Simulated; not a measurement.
Reactions of `FCO[SiH3]`.

Gas-phase electronic energies from the program, PBE0-D4/def2-TZVP geometries. CCSD(T)/CBS is the MP2 limit (def2-TZVPP, def2-QZVPP) plus CCSD(T) − MP2 in def2-TZVPP, frozen cores. This one scheme is used for every species. Functionals use def2-TZVPP. For Ge outer-core shells are correlated without core-valence functions, which leaves a few kJ/mol of doubt a bond. Scalar relativity is left out up to krypton. One conformer a species, not always the lowest.

```
                                                                       reaction  B2PLYP (eV)  ωB97X-V (eV)  CCSD(T)/CBS(def2) (eV)
                                    `FCO[SiH3]` + `COBS` → `[SiH3]OBS` + `COCF`        -0.09         -0.09                   -0.11
           `FCO[SiH3]` + `[OH][Ge][O][SiH3]` → `[SiH3][O][Ge][O][SiH3]` + `OCF`        -0.15         -0.16                   -0.18
                                          `FCO[SiH3]` + H₂O → `OCO[SiH3]` + H–F         0.11          0.12                    0.07
`FCO[SiH3]` + `[CH3][Ge]([OH])([F])[Cl]` → `O[SiH2]OCF` + `[CH3][GeH]([F])[Cl]`        -0.61         -0.59                   -0.62
```

Largest T1 diagnostic: 0.015, for `[OH][Ge][O][SiH3]`.

Wall times of runs on species here: PBE0-D4/def2-TZVP vibrational analysis (12 runs), 0.8 s to 2.4 min each. They ran on 2 to 4 threads of AMD EPYC 7R13 or Arm Neoverse V1 (where recorded), plus one NVIDIA H100 GPU for 2 of the runs. Some shared hosts and GPUs; development build.
